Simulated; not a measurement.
```yaml
crystal:
  periodic: [false, false, false]
  atoms:
    - {symbol: W, position_ang: [0.076034, -0.064123, 1.364607]}
    - {symbol: S, position_ang: [0.197094, -0.164640, 3.511303]}
    - {symbol: S, position_ang: [2.357666, -0.546702, 0.574660]}
    - {symbol: C, position_ang: [2.171228, -0.581416, -1.240045]}
    - {symbol: H, position_ang: [1.440031, -1.347172, -1.548043]}
    - {symbol: H, position_ang: [3.153003, -0.812808, -1.683346]}
    - {symbol: H, position_ang: [1.831842, 0.401547, -1.603705]}
    - {symbol: S, position_ang: [0.735514, 2.088636, 0.529554]}
    - {symbol: C, position_ang: [-0.585360, 3.353318, 0.645424]}
    - {symbol: H, position_ang: [-1.565806, 2.876539, 0.806332]}
    - {symbol: H, position_ang: [-0.598751, 3.954158, -0.278773]}
    - {symbol: H, position_ang: [-0.366347, 4.019937, 1.494874]}
    - {symbol: S, position_ang: [-2.277084, 0.477642, 0.882628]}
    - {symbol: C, position_ang: [-2.293388, 0.683709, -0.930231]}
    - {symbol: H, position_ang: [-1.596394, 1.478330, -1.244358]}
    - {symbol: H, position_ang: [-3.316917, 0.951435, -1.237837]}
    - {symbol: H, position_ang: [-2.002440, -0.259155, -1.420141]}
    - {symbol: S, position_ang: [-0.682663, -2.133631, 0.411597]}
    - {symbol: C, position_ang: [0.636790, -3.396223, 0.260202]}
    - {symbol: H, position_ang: [1.631331, -2.930759, 0.352987]}
    - {symbol: H, position_ang: [0.543092, -3.908908, -0.711238]}
    - {symbol: H, position_ang: [0.511525, -4.139703, 1.063567]}
basis:
  gaussian: {orbitals: def2-TZVPD, initial_orbitals: start.molden}
total_charge: -1
magnetization: {spin_polarized: true, initial_magnetization: 1}
hamiltonian: {xc: pbe0, dispersion: d4}
scf: {omitted_lower_state_checks: [starts]}
output: {orbitals: {seedname: orbitals}}
```

The file start.molden holds the orbitals of an earlier run on this structure, at another level or in another basis.

```sh
$ dft run in.yaml --threads 4 --pin off --events-out ev --progress --plain --max-ram 6963MiB
```

(1) Does this run fit into the memory that it is given?

## Answers

(1) No. It has 529 basis functions, and the program plans for 10 GiB where 7 GiB are given.

Timing: the PBE0-D4/def2-TZVPD single point behind this (22 atoms in its input) lasted 13 s of wall time on 4 threads of Intel Xeon at 2.6 GHz. The host was shared, so the time is rough. The program was a development build.
